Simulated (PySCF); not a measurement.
C2H8AlFO (SMILES O.[CH3][Al]([CH3])[F]), singlet, geometry from GFN2-xTB (such geometries of metal compounds can be far from the true shape), atoms displaced at random by about 0.03 Å a coordinate.

The PySCF input:
```python
from pyscf import gto, scf, dft

mol = gto.M(
    atom='''
Al    0.149521    0.194067    0.016860
F     1.093556   -0.666324   -1.127954
C     0.775663   -0.026363    1.939880
H     1.151221   -0.979706    2.180564
H    -0.089249    0.213215    2.639357
H     1.611629    0.719106    2.166875
C    -0.773365    1.806056   -0.631581
H    -1.621803    2.077056   -0.009933
H    -1.107411    1.652261   -1.739789
H    -0.147158    2.678775   -0.625255
O    -1.199092   -1.254334   -0.140855
H    -2.024988   -1.439668    0.201614
H    -0.794581   -1.886840   -0.798178
''',
    basis='6-31g',
    charge=0,
    spin=0,
    verbose=4,
)

mf = dft.RKS(mol)
mf.xc = 'pbe'
mf.kernel()
g = mf.nuc_grad_method()
grad = g.kernel()
```

Q: What is the computed HOMO-LUMO gap (PBE/6-31G, gradient (PySCF))?

A: 4.84 eV

Q: Give the HOMO energy at the level PBE/6-31G, gradient.

A: -5.50 eV

Q: What is the computed dipole moment (PBE/6-31G, gradient)?

A: 4.92 D

Q: Estimate the total energy that PBE/6-31G, gradient returns for this input.

A: -498.0972 Eh

Q: What is the computed Mulliken (on the basis functions themselves) charges in atom order (PBE/6-31G, gradient)?

A: Al1 1.01, F2 -0.49, C3 -0.80, H4 0.17, H5 0.14, H6 0.15, C7 -0.83, H8 0.16, H9 0.16, H10 0.18, O11 -0.72, H12 0.43, H13 0.44
